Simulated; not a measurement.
Species: Si29H35 (one dangling bond) (charge 0, multiplicity 2).

Calculation: PBE-D3(BJ)/def2-SVP. No frequencies were computed at this level.

Input:
```yaml
crystal:
  periodic: [false, false, false]
  atoms:
    - { symbol: Si, position_ang: [-4.124891, -1.534756, -1.458421] }
    - { symbol: Si, position_ang: [-2.842459, -2.839732, -0.009709] }
    - { symbol: Si, position_ang: [-1.537798, -4.123873, -1.456729] }
    - { symbol: Si, position_ang: [-0.098469, -2.776567, -2.731213] }
    - { symbol: Si, position_ang: [-1.53112, -1.529903, -4.084181] }
    - { symbol: Si, position_ang: [-2.776274, -0.095509, -2.731316] }
    - { symbol: Si, position_ang: [-1.45166, 1.33918, -1.376543] }
    - { symbol: Si, position_ang: [-2.787123, 2.675103, 0.066915] }
    - { symbol: Si, position_ang: [-4.140093, 1.415621, 1.491441] }
    - { symbol: Si, position_ang: [-2.780144, -0.012019, 2.737309] }
    - { symbol: Si, position_ang: [-1.533564, 1.417902, 4.097102] }
    - { symbol: Si, position_ang: [-0.109375, 2.678981, 2.74496] }
    - { symbol: Si, position_ang: [-1.531052, 4.035433, 1.486973] }
    - { symbol: Si, position_ang: [1.348856, 1.347099, 1.419007] }
    - { symbol: Si, position_ang: [2.678049, -0.111351, 2.745692] }
    - { symbol: Si, position_ang: [1.413562, -1.531153, 4.099361] }
    - { symbol: Si, position_ang: [-0.017169, -2.776979, 2.740029] }
    - { symbol: Si, position_ang: [1.408486, -4.14097, 1.496783] }
    - { symbol: Si, position_ang: [2.669959, -2.791997, 0.069813] }
    - { symbol: Si, position_ang: [4.032008, -1.537156, 1.489275] }
    - { symbol: Si, position_ang: [1.338031, -1.454525, -1.374686] }
    - { symbol: Si, position_ang: [2.67274, -0.008381, -2.708018] }
    - { symbol: Si, position_ang: [1.421541, 1.416411, -4.066809] }
    - { symbol: Si, position_ang: [-0.002223, 2.670308, -2.710349] }
    - { symbol: Si, position_ang: [1.422054, 4.030662, -1.461471] }
    - { symbol: Si, position_ang: [2.678957, 2.675239, -0.0381] }
    - { symbol: Si, position_ang: [4.033759, 1.416205, -1.459728] }
    - { symbol: Si, position_ang: [-0.053003, -0.052728, 0.018005] }
    - { symbol: Si, position_ang: [-1.494912, -1.491617, 1.384731] }
    - { symbol: H, position_ang: [-4.854582, -2.426304, -2.379477] }
    - { symbol: H, position_ang: [-5.219998, -0.822954, -0.792352] }
    - { symbol: H, position_ang: [-2.428955, -4.85458, -2.37731] }
    - { symbol: H, position_ang: [-0.825646, -5.218061, -0.789536] }
    - { symbol: H, position_ang: [0.770428, -3.622666, -3.577293] }
    - { symbol: H, position_ang: [-2.439486, -2.437809, -4.806041] }
    - { symbol: H, position_ang: [-0.843602, -0.84351, -5.179807] }
    - { symbol: H, position_ang: [-3.621457, 0.773817, -3.577841] }
    - { symbol: H, position_ang: [-3.623335, 3.518104, -0.812712] }
    - { symbol: H, position_ang: [-5.235238, 0.732046, 0.801818] }
    - { symbol: H, position_ang: [-4.863045, 2.330475, 2.392638] }
    - { symbol: H, position_ang: [-3.624073, -0.875783, 3.58806] }
    - { symbol: H, position_ang: [-2.436986, 2.329626, 4.822413] }
    - { symbol: H, position_ang: [-0.843668, 0.732044, 5.191724] }
    - { symbol: H, position_ang: [0.76813, 3.520607, 3.585072] }
    - { symbol: H, position_ang: [-2.437213, 4.760917, 2.394361] }
    - { symbol: H, position_ang: [-0.840609, 5.128889, 0.799681] }
    - { symbol: H, position_ang: [3.521759, 0.764686, 3.585227] }
    - { symbol: H, position_ang: [0.72706, -0.836913, 5.190839] }
    - { symbol: H, position_ang: [2.321894, -2.434943, 4.828372] }
    - { symbol: H, position_ang: [-0.882684, -3.61879, 3.591152] }
    - { symbol: H, position_ang: [0.724154, -5.236945, 0.809278] }
    - { symbol: H, position_ang: [2.322708, -4.8632, 2.39923] }
    - { symbol: H, position_ang: [3.511513, -3.631088, -0.80845] }
    - { symbol: H, position_ang: [4.756777, -2.443487, 2.397053] }
    - { symbol: H, position_ang: [5.126593, -0.849223, 0.801253] }
    - { symbol: H, position_ang: [3.511201, -0.886799, -3.549723] }
    - { symbol: H, position_ang: [0.733663, 0.728081, -5.160416] }
    - { symbol: H, position_ang: [2.330461, 2.323629, -4.788894] }
    - { symbol: H, position_ang: [-0.879263, 3.508945, -3.55333] }
    - { symbol: H, position_ang: [0.733972, 5.123629, -0.772486] }
    - { symbol: H, position_ang: [2.328771, 4.752806, -2.371034] }
    - { symbol: H, position_ang: [3.520537, 3.516758, 0.837884] }
    - { symbol: H, position_ang: [5.12573, 0.727743, -0.769539] }
    - { symbol: H, position_ang: [4.757117, 2.321528, -2.369739] }
basis:
  gaussian: { orbitals: def2-svp }
hamiltonian:
  xc: pbe
  dispersion: d3bj
relax:
  max_steps: 150
  f_tol: 0.02
scf:
  lower_state_search: light
magnetization:
  spin_polarized: true
  initial_magnetization: 1
```

Output:

```
Functional definition: PBE
7714 factors; their error is unknown
mean field evaluation 1: about -228832.6560 eV, gradient 2.9e1 eV
mean field evaluation 2: about -228828.8909 eV, gradient 4.0e1 eV
mean field evaluation 4: about -228840.0877 eV, gradient 5.5e0 eV
mean field evaluation 8: about -228840.3244 eV, gradient 3.6e-1 eV
mean field evaluation 16: about -228839.4418 eV, gradient 1.4e-3 eV
mean field -228839.44180625 eV, -8409.6943734350 hartree, gradient 4.5e-5 eV, S^2 0.753735; 2 other end points of the search recorded, 0 dependent functions left out
reference -228839.44190286 eV, -8409.6943769853 hartree; 221, 220 occupied and 476, 477 virtual orbitals, 7714 factors
relax step   1: F+E_penalty+E_count = -228844.62701921 eV  Δ(F+E_penalty+E_count) = +0.000e0 eV  max|allowed force component| = 5.521e-1 eV/Å  Δτ_max = 0.0000 Å  (66 SCF iters, accepted)
these checks for a lower state are left out or cut short: starts, cluster_reference, orbital_swaps, neighbouring_geometries, increment
7714 factors; their error is unknown
mean field evaluation 32: about -228840.5652 eV, gradient 1.4e1 eV
mean field -228840.08460656 eV, -8409.7179959108 hartree, gradient 3.2e-5 eV, S^2 0.753851; 0 other end points of the search recorded, 0 dependent functions left out
reference -228840.08470326 eV, -8409.7179994643 hartree; 221, 220 occupied and 476, 477 virtual orbitals, 7714 factors
relax step   2: F+E_penalty+E_count = -228845.35418683 eV  Δ(F+E_penalty+E_count) = -7.272e-1 eV  max|allowed force component| = 3.204e-1 eV/Å  Δτ_max = 0.1581 Å  (39 SCF iters, accepted)
these checks for a lower state are left out or cut short: starts, cluster_reference, orbital_swaps, neighbouring_geometries, increment
7714 factors; their error is unknown
mean field -228840.33037028 eV, -8409.7270275608 hartree, gradient 2.0e-5 eV, S^2 0.753854; 0 other end points of the search recorded, 0 dependent functions left out
reference -228840.33046746 eV, -8409.7270311321 hartree; 221, 220 occupied and 476, 477 virtual orbitals, 7714 factors
relax step   3: F+E_penalty+E_count = -228845.55072397 eV  Δ(F+E_penalty+E_count) = -1.965e-1 eV  max|allowed force component| = 6.544e-2 eV/Å  Δτ_max = 0.0878 Å  (37 SCF iters, accepted)
these checks for a lower state are left out or cut short: starts, cluster_reference, orbital_swaps, neighbouring_geometries, increment
7714 factors; their error is unknown
mean field -228840.33880286 eV, -8409.7273374523 hartree, gradient 2.1e-5 eV, S^2 0.753863; 0 other end points of the search recorded, 0 dependent functions left out
reference -228840.33890006 eV, -8409.7273410245 hartree; 221, 220 occupied and 476, 477 virtual orbitals, 7714 factors
relax step   4: F+E_penalty+E_count = -228845.56688113 eV  Δ(F+E_penalty+E_count) = -1.616e-2 eV  max|allowed force component| = 3.262e-2 eV/Å  Δτ_max = 0.0253 Å  (38 SCF iters, accepted)
these checks for a lower state are left out or cut short: starts, cluster_reference, orbital_swaps, neighbouring_geometries, increment
7714 factors; their error is unknown
mean field -228840.33910356 eV, -8409.7273485029 hartree, gradient 1.5e-5 eV, S^2 0.753886; 0 other end points of the search recorded, 0 dependent functions left out
reference -228840.33920074 eV, -8409.7273520743 hartree; 221, 220 occupied and 476, 477 virtual orbitals, 7714 factors
relax step   5: F+E_penalty+E_count = -228845.57411928 eV  Δ(F+E_penalty+E_count) = -7.238e-3 eV  max|allowed force component| = 1.302e-2 eV/Å  Δτ_max = 0.0258 Å  (38 SCF iters, accepted)
7714 factors; their error is unknown
mean field evaluation 64: about -228836.1647 eV, gradient 2.7e1 eV
mean field -228840.33910356 eV, -8409.7273485029 hartree, gradient 1.5e-5 eV, S^2 0.753886; 1 other end points of the search recorded, 0 dependent functions left out
reference -228840.33920074 eV, -8409.7273520743 hartree; 221, 220 occupied and 476, 477 virtual orbitals, 7714 factors
Total energy: -228845.57421646 eV, -8409.9197353536 hartree
Atom 0 at    -4.140471    -1.516904    -1.463761 Å, force     0.001341     0.001412     0.001333 eV/Å
Atom 1 at    -2.741059    -2.738609    -0.029972 Å, force     0.003683     0.003449    -0.013017 eV/Å
Atom 2 at    -1.520308    -4.139675    -1.462931 Å, force     0.001454     0.001428     0.001222 eV/Å
Atom 3 at    -0.049212    -2.776937    -2.720856 Å, force    -0.000470    -0.006259    -0.002644 eV/Å
Atom 4 at    -1.526955    -1.526442    -4.071279 Å, force    -0.001951    -0.002089     0.004786 eV/Å
Atom 5 at    -2.776041    -0.047135    -2.721394 Å, force    -0.006199    -0.000468    -0.002638 eV/Å
Atom 6 at    -1.417448     1.299048    -1.341011 Å, force     0.002977    -0.009768     0.005749 eV/Å
Atom 7 at    -2.781316     2.661869     0.018005 Å, force     0.000323     0.002219    -0.000350 eV/Å
Atom 8 at    -4.144014     1.411329     1.484095 Å, force     0.000459     0.000261    -0.000303 eV/Å
Atom 9 at    -2.783232    -0.050953     2.740619 Å, force    -0.004185    -0.000257     0.000745 eV/Å
Atom 10 at    -1.524640     1.415936     4.095376 Å, force     0.001266     0.000767    -0.001186 eV/Å
Atom 11 at    -0.058052     2.667015     2.733445 Å, force    -0.003456     0.000154     0.000867 eV/Å
Atom 12 at    -1.526143     4.025259     1.479672 Å, force     0.000086    -0.000170     0.001151 eV/Å
Atom 13 at     1.306084     1.304994     1.373557 Å, force    -0.000846    -0.000857    -0.006795 eV/Å
Atom 14 at     2.666826    -0.060181     2.733666 Å, force     0.000404    -0.003491     0.000729 eV/Å
Atom 15 at     1.412160    -1.521726     4.097570 Å, force     0.000878     0.001441    -0.001217 eV/Å
Atom 16 at    -0.056363    -2.779842     2.743950 Å, force    -0.000178    -0.003853     0.001126 eV/Å
Atom 17 at     1.403915    -4.144783     1.489551 Å, force     0.000197     0.000268    -0.000240 eV/Å
Atom 18 at     2.656646    -2.786486     0.021131 Å, force     0.002280     0.000291    -0.000267 eV/Å
Atom 19 at     4.022209    -1.532291     1.481518 Å, force    -0.000151    -0.000012     0.001108 eV/Å
Atom 20 at     1.297878    -1.420156    -1.339523 Å, force    -0.009798     0.003201     0.005869 eV/Å
Atom 21 at     2.664924    -0.057991    -2.697901 Å, force     0.000874    -0.000224     0.000499 eV/Å
Atom 22 at     1.411629     1.406067    -4.060414 Å, force     0.001600     0.001457    -0.000224 eV/Å
Atom 23 at    -0.052288     2.662176    -2.700348 Å, force    -0.000025     0.000822     0.000505 eV/Å
Atom 24 at     1.415243     4.026461    -1.452629 Å, force    -0.002418    -0.001420    -0.000937 eV/Å
Atom 25 at     2.669612     2.666819     0.012551 Å, force     0.004254     0.004707    -0.000620 eV/Å
Atom 26 at     4.029211     1.409827    -1.450471 Å, force    -0.001456    -0.002398    -0.000756 eV/Å
Atom 27 at    -0.056574    -0.056643     0.017703 Å, force    -0.001376    -0.001324     0.002606 eV/Å
Atom 28 at    -1.420239    -1.417547     1.384169 Å, force     0.010684     0.010640     0.001720 eV/Å
Atom 29 at    -4.767201    -2.493878    -2.429948 Å, force     0.004628    -0.002368    -0.000794 eV/Å
Atom 30 at    -5.244832    -0.795671    -0.742166 Å, force    -0.000689    -0.004136    -0.003724 eV/Å
Atom 31 at    -2.497692    -4.766325    -2.428761 Å, force    -0.002400     0.004875    -0.001005 eV/Å
Atom 32 at    -0.800076    -5.244148    -0.740538 Å, force    -0.004313    -0.000989    -0.003925 eV/Å
Atom 33 at     0.849674    -3.626329    -3.593966 Å, force     0.000001     0.005789     0.000941 eV/Å
Atom 34 at    -2.500785    -2.499382    -4.694528 Å, force    -0.001014    -0.001065     0.004599 eV/Å
Atom 35 at    -0.813323    -0.813522    -5.186771 Å, force    -0.003215    -0.003338     0.000741 eV/Å
Atom 36 at    -3.624482     0.852331    -3.594852 Å, force     0.005781     0.000004     0.000959 eV/Å
Atom 37 at    -3.645354     3.526538    -0.871832 Å, force     0.001388    -0.002346     0.003050 eV/Å
Atom 38 at    -5.253722     0.692041     0.768227 Å, force     0.000348     0.003124     0.003816 eV/Å
Atom 39 at    -4.771978     2.385013     2.453912 Å, force     0.003483    -0.000177     0.000968 eV/Å
Atom 40 at    -3.646470    -0.933996     3.612386 Å, force     0.002503     0.001508    -0.003077 eV/Å
Atom 41 at    -2.495638     2.388843     4.722790 Å, force     0.000176     0.000948    -0.004740 eV/Å
Atom 42 at    -0.808185     0.698978     5.206280 Å, force    -0.003162     0.003083     0.000201 eV/Å
Atom 43 at     0.827654     3.534646     3.598690 Å, force    -0.002134    -0.002219    -0.002061 eV/Å
Atom 44 at    -2.495209     4.656236     2.452109 Å, force    -0.000868    -0.004552     0.000878 eV/Å
Atom 45 at    -0.810761     5.133440     0.757374 Å, force    -0.002961    -0.000129     0.003381 eV/Å
Atom 46 at     3.536060     0.824838     3.597997 Å, force    -0.002233    -0.002086    -0.002102 eV/Å
Atom 47 at     0.696090    -0.801078     5.206366 Å, force     0.003159    -0.003206     0.000291 eV/Å
Atom 48 at     2.382362    -2.493584     4.727820 Å, force     0.001069     0.000178    -0.004866 eV/Å
Atom 49 at    -0.941191    -3.640550     3.616418 Å, force     0.001557     0.002526    -0.003049 eV/Å
Atom 50 at     0.683026    -5.254861     0.775852 Å, force     0.003000     0.000719     0.003864 eV/Å
Atom 51 at     2.377117    -4.772169     2.460210 Å, force    -0.000103     0.003429     0.000879 eV/Å
Atom 52 at     3.519803    -3.653301    -0.867467 Å, force    -0.002436     0.001358     0.003042 eV/Å
Atom 53 at     4.651440    -2.501276     2.455170 Å, force    -0.004692    -0.000983     0.000959 eV/Å
Atom 54 at     5.131823    -0.819862     0.758563 Å, force     0.000089    -0.002821     0.003350 eV/Å
Atom 55 at     3.527397    -0.948788    -3.563129 Å, force    -0.001071     0.003411     0.002214 eV/Å
Atom 56 at     0.693204     0.687164    -5.168825 Å, force     0.002373     0.002441     0.000903 eV/Å
Atom 57 at     2.383111     2.376360    -4.690991 Å, force     0.000272     0.000378     0.003848 eV/Å
Atom 58 at    -0.941174     3.524775    -3.567432 Å, force     0.003366    -0.001149     0.002151 eV/Å
Atom 59 at     0.699717     5.137895    -0.735593 Å, force     0.003378     0.000421    -0.003484 eV/Å
Atom 60 at     2.384525     4.652517    -2.428008 Å, force     0.000826    -0.004549    -0.000551 eV/Å
Atom 61 at     3.536007     3.532650     0.899276 Å, force    -0.002017    -0.001981    -0.002424 eV/Å
Atom 62 at     5.139868     0.694880    -0.731665 Å, force     0.000287     0.003236    -0.003415 eV/Å
Atom 63 at     4.656513     2.377277    -2.426858 Å, force    -0.004630     0.000741    -0.000640 eV/Å
Dipole moment:     0.027850     0.027796    -0.007796 e Å
```

Cost: around 30 core-minutes (rough).
